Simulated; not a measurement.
Species: Th78+. Configuration: [Ne] 3s2.

All-electron calculation, scalar-relativistic Kohn-Sham, PBE, spin-polarised, spherical densities, finite nucleus; Fermi nuclear charge, rms radius 5.7848 fm. Program: a radial shooting solver on a logarithmic mesh with Libxc functionals.

Energy parts (eV):
part                       energy
total                  -490806.92
kinetic                 601515.38
electron-nucleus      -1120200.82
Hartree                  32994.97
exchange-correlation     -5116.45

Orbitals (lengths in bohr, moments of r in powers of bohr; <r^-3> diverges for s and p1/2):
orbital  occ.  eigenvalue (eV)  <r^-3>
1s          2        -117559.5       -
2s          2        -27648.88       -
2p          6        -24375.16   44590
3s          2        -11313.58       -

The highest occupied level is 3s at -11313.6 eV. For comparison, the ionisation energy in NIST's Atomic Spectra Database is 11340 eV (theoretical). In exact Kohn-Sham theory the highest level is minus the ionisation energy, but local and semilocal functionals leave it too shallow, through self-interaction and a potential that decays too fast; potentials with the right tail come closer. The density falls to 0.001 e/bohr^3 at r = 0.42 bohr. Summed over all electrons, <r^2> = 0.07581 bohr^2, which gives a Langevin (diamagnetic) susceptibility term of -0.06 x 10^-6 cm^3/mol.

Beside tabulated values, note that scalar-relativistic runs lack spin-orbit coupling.

Run time: the calculation behind this took 0.1 s of wall time on one thread (processor not recorded).
